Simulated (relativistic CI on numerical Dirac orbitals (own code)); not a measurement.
# What each ingredient does to the levels of Ds XCVII

Base calculation: Dirac-Coulomb-Breit CI, separate exchange-only KLI orbitals for each configuration, model QED, unscaled Slater integrals.

CI space (outside the closed core [Ne]): 3s2.3p2, 3s2.3p.3d, 3s.3p3, 3s2.3d2, 3p4, 3s.3p2.3d, 3p2.3d2, 3s.3p.3d2, 3p3.3d, 3s2.3d.4s, 3s2.3p.4s, 3s2.3d.4p, 3s2.3p.4p, 3s.3p.3d.4s, 3s2.3p.4d, 3p3.4s, 3s2.3p.4f, 3s.3p.3d.4p, 3s.3p2.4s, 3p3.4p, 3p2.3d.4s, 3s.3p2.4p, 3s2.4s2, 3p2.3d.4p, 3s.3p2.4d, 3s2.3p.5s, 3s.3p2.4f, 3s2.4s.4p, 3s2.3p.5p, 3s2.3p.5d, 3s2.4p2, 3s2.3p.5f, 3s2.3p.5g, 3s.3p.4s2, 3s.3p.4s.4p, 3s2.3p.6s. Levels of other configurations are missing.

The lowest level and the first level of each name with at least 55 % of one term (blank where a level has no safe partner in the second run):

| Level | Base (eV) | Shift (eV) |
| --- | --- | --- |
| 3s2.3p2 3P_0 | 0.00 | 0.00 |
| 3s2.3p2 3P_1 | 2691.52 | +0.88 |
| 3s2.3p2 1D_2 | 2704.23 | +0.90 |
| 3s2.3p.3d 3F°_2 | 3053.55 | +7.39 |
| 3s2.3p2 3P_2 | 5413.39 | +1.99 |
| 3s2.3p2 1S_0 | 5447.40 | +2.02 |
| 3s.3p3 3D°_3 | 5720.91 | +19.11 |
| 3s.3p3 3P°_0 | 5731.80 | +16.67 |
| 3s2.3p.3d 3P°_0 | 5835.62 | +11.01 |
| 3s.3p2.3d 5D_0 | 6039.78 | +25.80 |
| 3s2.3p.3d 3F°_4 | 6273.62 | +6.88 |
| 3s2.3p.3d 3D°_3 | 6322.46 | +6.98 |
| 3s2.3p.3d 1P°_1 | 6342.67 |  |
| 3s.3p2.3d 3G_5 | 6578.17 | +24.74 |

At this charge energies of transitions that change n are usually good to better than 1 %, and those within a shell (Δn = 0) to a few per cent.

Question: One thing was changed in a second run, which moved the levels as shown. Which?
A. Breit term removed
B. configuration mixing switched off
C. only the first 3 configurations
D. QED terms removed

Answer: D. QED terms removed. QED shifts follow the density of s (and p1/2) electrons at the nucleus, so configurations move by their count of such electrons; where none moves, the smaller shifts of p3/2 electrons and of j = l + 1/2 against j = l − 1/2 set the pattern.

LS names give the leading component of a level, which can be under half, so a name can repeat, a term be missing and a line seem to break the LS rules.

Time and hardware: of two timed runs behind this, the shorter needed 1.6 s of wall time and the longer 4.5 s, on one thread (processor not recorded).
